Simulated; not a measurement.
Reactions of C2H6AlBr, SMILES `[CH3][AlH][CH2]Br`.

Computed with an electronic-structure code on PBE0-D4/def2-TZVP structures; ΔE is electronic, products minus reactants. CCSD(T)/CBS adds triple-zeta CCSD(T) − MP2 to the extrapolated MP2 energy (def2 sets, frozen cores). This one scheme is used for every species. DFT in def2-TZVPP. def2 core potentials past Kr. For Br, Sn outer-core shells are correlated without core-valence functions, which leaves a few kJ/mol of doubt a bond. Scalar relativity is left out up to krypton. Each species was taken in one conformer, which may not be the lowest. Close contacts that the SMILES don't draw, and that count in the energies: Br···B 2.32 Å in `BCBr`; Br···Al 2.84 Å in `[NH2][AlH][CH2]Br`; S···Al 2.56 Å in `[CH3][AlH][O]CS`.

| reaction | CCSD/CBS(def2) (kcal/mol) | ωB97X-V (kcal/mol) | B2PLYP (kcal/mol) | MP2/CBS(def2) (kcal/mol) | CCSD(T)/CBS(def2) (kcal/mol) |
| --- | --- | --- | --- | --- | --- |
| `[CH3][AlH][CH2]Br` + `FCCl` → `FC(Cl)CBr` + `[CH3][AlH2]` | 7.0 | 6.1 | 7.4 | 6.6 | 6.8 |
| `[CH3][AlH][CH2]Br` + `BO[SiH3]` → `[CH3][AlH][O][SiH3]` + `BCBr` | -11.6 | -10.6 | -11.8 | -12.9 | -11.9 |
| `[CH3][AlH][CH2]Br` + BH₃ → `B[CH2][AlH][CH3]` + HBr | -25.0 | -25.1 | -25.5 | -25.6 | -25.5 |
| `[CH3][AlH][CH2]Br` + `C[SiH2]N` → `[CH3][AlH][NH][SiH2]C` + `CBr` | -26.7 | -26.5 | -27.5 | -27.0 | -26.7 |
| `[CH3][AlH][CH2]Br` + `C[O][Sn][NH2]` → `[NH2][AlH][CH2]Br` + `C[O][Sn][CH3]` | -7.7 | -7.1 | -7.8 | -7.2 | -7.6 |
| `[CH3][AlH][CH2]Br` + `OB[SiH3]` → `[CH3][AlH][SiH3]` + `OBCBr` | -9.2 | -9.1 | -9.4 | -8.6 | -9.2 |
| `[CH3][AlH][CH2]Br` + `C#C[SiH2]O` → `C#C[SiH](O)[AlH][CH3]` + `CBr` | 2.0 | 1.0 | 1.7 | 3.5 | 1.9 |
| `[CH3][AlH][CH2]Br` + `OCS` → `[CH3][AlH][O]CS` + `CBr` | -39.1 | -40.4 | -40.7 | -40.7 | -39.9 |
| `[CH3][AlH][CH2]Br` + `BN` → `[CH3][AlH][BH]N` + `CBr` | 9.2 | 8.5 | 9.0 | 10.9 | 9.1 |
| `[CH3][AlH][CH2]Br` + `[NH2][AlH2]` → `[CH3][AlH][NH][AlH2]` + `CBr` | -24.1 | -24.1 | -25.1 | -24.5 | -24.1 |

Largest T1 diagnostic: 0.017, for `C[O][Sn][NH2]`.

Wall times of runs on species here (2 to 15 atoms): PBE0-D4/def2-TZVPP single point (27 runs), 0.45 to 7.5 s each on 2 to 4 threads; wB97X-V/def2-TZVPP single point (27 runs), 1.1 to 18 s each on 2 to 4 threads; CCSD(T)/def2-TZVPP single point (27 runs), 0.85 s to 16 min each on 2 to 4 threads, plus one NVIDIA H100 GPU for one of the runs; PBE0-D4/def2-TZVP vibrational analysis (24 runs), 3.5 s to 4.4 min each on 2 to 4 threads, plus one NVIDIA H100 GPU for one of the runs. They ran on various AMD EPYC, Arm Neoverse and Intel Xeon processors (where recorded). Some hosts and some GPUs were shared, so the times are rough. The program was a development build.
